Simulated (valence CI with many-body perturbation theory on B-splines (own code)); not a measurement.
**No⁶⁸⁺: E2, M1, M2 decay**

Computed by relativistic CI+MBPT: six valence electrons over a frozen Dirac-Fock core [Ar] 3d10, a basis of 9 s, 9 p, 8 d, 6 f, 3 g, 1 h functions for each j, with the one-electron correlation potential Σ1 (screened to all orders), the two-electron term Σ2, the three-electron term Σ3, Breit, model QED; selected single and double excitations, second order for the rest, scaled by the run's own slope (own B-spline code, finite nucleus).

The last digits are not significant, and no measured levels were compared; by estimate large intervals hold to a few tenths of a per cent, small ones and those within an open d or f shell to about a per cent. Among the levels kept, up to 680 cm⁻¹ of a level comes from second order outside the variational space, and about a tenth of that is noise between levels of different J, which matters for small intervals.

Lines 1 to 16 of 16 in falling wavelength, among levels below 836.55 eV, chosen from the decays that carry over 1 % of a level's rate. Wavelengths and rates use the calculated energies. Electric multipoles are in the length gauge with retardation, E1 and E2 with the static RPA response of the core. M1 uses the relativistic operator with retardation. S is in atomic units (e²a₀⁴ for E2 and M2, e²a₀⁶ for E3), for M1 in squared Bohr magnetons. Weak lines are less certain than strong ones. Lines between different terms over intervals too small for the method are left out, as are lines whose strength nearly cancels. The highest levels of a list are the least certain.

Levels are named by their leading jj configuration (3d3/2^4 stands for four electrons in 3d with j = 3/2), which in mixed levels can hold well under half, so a name can repeat and another be missing. Letters in brackets count levels of one name in rising energy.

| λ vac (nm) | Upper | Lower | Type | A (s⁻¹) | S (a.u.) |
| --- | --- | --- | --- | --- | --- |
| 255.9 | (4s^2 4p1/2^2 4p3/2 4d3/2) J=0 | (4s^2 4p1/2^2 4p3/2 4d3/2) J=2 | E2 | 4.58e-02 | 4.49e-03 |
| 88.02 | (4s^2 4p1/2^2 4p3/2^2) J=0 | (4s^2 4p1/2^2 4p3/2^2) J=2 | E2 | 1.08e+01 | 5.12e-03 |
| 12.23 | (4s^2 4p1/2^2 4p3/2 4d5/2) J=4 | (4s^2 4p1/2^2 4p3/2 4d3/2) J=3 | M1 | 6.13e+06 | 3.74e+00 |
| 4.710 | (4s^2 4p1/2^2 4p3/2 4d3/2) J=0 | (4s^2 4p1/2^2 4p3/2^2) J=2 | M2 | 2.43e-01 | 5.03e-11 |
| 3.383 | (4s^2 4p1/2^2 4p3/2 4d5/2) J=4 | (4s^2 4p1/2^2 4p3/2^2) J=2 | M2 | 1.06e+05 | 3.79e-05 |
| 2.349 | (4s^2 4p1/2 4p3/2^3) J=1 | (4s^2 4p1/2^2 4p3/2^2) J=0 | M1 | 4.29e+08 | 6.18e-01 |
| 2.340 | (4s^2 4p1/2 4p3/2^2 4d3/2) J=0 | (4s^2 4p1/2^2 4p3/2 4d3/2) J=1 | M1 | 1.30e+09 | 6.20e-01 |
| 2.321 | (4s^2 4p1/2 4p3/2^3) J=2 | (4s^2 4p1/2^2 4p3/2^2) J=0 | E2 | 6.10e+07 | 1.83e-03 |
| 2.319 | (4s^2 4p1/2 4p3/2^2 4d3/2) J=2 [a] | (4s^2 4p1/2^2 4p3/2 4d3/2) J=2 | M1 | 6.95e+08 | 1.61e+00 |
| 2.299 | (4s^2 4p1/2 4p3/2^2 4d3/2) J=4 | (4s^2 4p1/2^2 4p3/2 4d3/2) J=3 | M1 | 2.19e+08 | 8.90e-01 |
| 2.299 | (4s^2 4p1/2 4p3/2^2 4d3/2) J=4 | (4s^2 4p1/2^2 4p3/2 4d3/2) J=3 | E2 | 1.63e+08 | 8.41e-03 |
| 2.288 | (4s^2 4p1/2 4p3/2^3) J=1 | (4s^2 4p1/2^2 4p3/2^2) J=2 | M1 | 1.14e+09 | 1.52e+00 |
| 2.288 | (4s^2 4p1/2 4p3/2^3) J=1 | (4s^2 4p1/2^2 4p3/2^2) J=2 | E2 | 1.70e+08 | 2.85e-03 |
| 2.271 | (4s^2 4p1/2 4p3/2^2 4d3/2) J=4 | (4s^2 4p1/2^2 4p3/2 4d3/2) J=2 | E2 | 7.15e+07 | 3.47e-03 |
| 2.262 | (4s^2 4p1/2 4p3/2^3) J=2 | (4s^2 4p1/2^2 4p3/2^2) J=2 | M1 | 6.88e+08 | 1.48e+00 |
| 2.262 | (4s^2 4p1/2 4p3/2^3) J=2 | (4s^2 4p1/2^2 4p3/2^2) J=2 | E2 | 2.40e+08 | 6.33e-03 |

Time and hardware: the run behind this took 12 min (wall time) on one thread of Intel Xeon at 2.3 GHz. The host was shared with other jobs, which can slow a run.
